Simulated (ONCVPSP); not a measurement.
**Before and after: ONCV potential for Md (Z = 101)**

```
Element                 : mendelevium (Md)
Generator               : ONCVPSP 4.0.1
Type                    : optimised norm-conserving Vanderbilt (ONCV)
Functional              : BLYP
Relativity              : scalar-relativistic
Frozen core             : [Xe] 4f14 5d10
Valence charge          : 23
Reference configuration : 5f13 6s2 6p6 7s1 (charge +1)
Partial waves           : 6s+7s: rc 2.25 bohr, ncon 4, nbas 8, qcut 6.8 1/bohr, 2 projectors; 6p: rc 1.75 bohr, ncon 4, nbas 9, qcut 5.5 1/bohr, 1 projector; d scattering state at 0.24 Ha: rc 2.25 bohr, ncon 4, nbas 7, qcut 4.3 1/bohr, 2 projectors, debl 3.7 Ha; 5f: rc 1.35 bohr, ncon 3, nbas 8, qcut 10.3 1/bohr, 2 projectors, debl 3.3 Ha
Local potential         : polynomial inside 0.85 bohr (lpopt 5, dvloc0 0 Ha)
Core correction         : Teter function, fcfact 5.25, rcfact 1.8
```

In the d channel the program set the typed energies aside and used 0.050, 3.750 Ha.

Change: core correction Teter function, fcfact 5.25, rcfact 1.46.

Cutoffs: the cutoffs (Ha) at which the residual kinetic energy of the hardest occupied pseudo-wave falls to 1 and 0.1 mHa per electron; they do not see the model core or the augmentation charge, which bear on the density cutoff. Errors are all-electron minus pseudo energies relative to the spin-unpolarised reference configuration.

Task: Predict the effect on cutoff, ghosts and configuration errors.

Result: The potential gets neither clearly harder nor softer (50 Ha and 119 Ha → 50 Ha and 119 Ha); both files keep a bound ghost (d, p, s); of the 3 tests that both files solve, the error grows in 2 and shrinks in 1 by more than 15 % and 0.3 meV (median size 12.2 → 9.3 meV). A model core, the more so a compact one, raises the density cutoff, which this test does not measure.

| quantity | base | changed |
| --- | --- | --- |
| cutoff, loose | 50 Ha | 50 Ha |
| cutoff, tight | 119 Ha | 119 Ha |
| bound ghosts | s, p, d | s, p, d |
| GHOST(+) flags under 300 eV | s at 117.7 eV | s at 117.7 eV |
| tests with a reliable result | 3 of 4 | 3 of 4 |
| error for 5f13 6s2 6p6 7s2, meV [ΔE -6.82 eV] | +4.4 | +5.4 |
| error for 5f13 6s2 6p6 7s0, meV [ΔE 12.94 eV] | -12 | -9.3 |
| error for 5f12 6s2 6p6 7s0, meV [ΔE 40.70 eV] | +24 | +57 |
| s: phases at 2.28 bohr within 0.05 rad from the reference energy up to (Ha; the scan ends near 5) | 3.5 | 3.5 |
| p: phases at 1.77 bohr within 0.05 rad from the reference energy up to (Ha; the scan ends near 5) | 1.4 | 1.4 |
| d: phases at 2.28 bohr within 0.05 rad from the reference energy up to (Ha; the scan ends near 5) | to the end of the scan | to the end of the scan |
| f: phases at 1.37 bohr within 0.05 rad from the reference energy up to (Ha; the scan ends near 5) | to the end of the scan | to the end of the scan |
| rms error of d²Exc/dni dnj with the model core, mHa | 3.85 | 1.72 |

 A true bound ghost makes a file unfit for plane-wave use even where its test errors are small: the radial tests pick states by their node count and pass the ghost by.

Time and hardware: of two timed runs behind this, the shorter took 7.4 s of wall time and the longer 7.6 s, on one thread (processor not recorded).
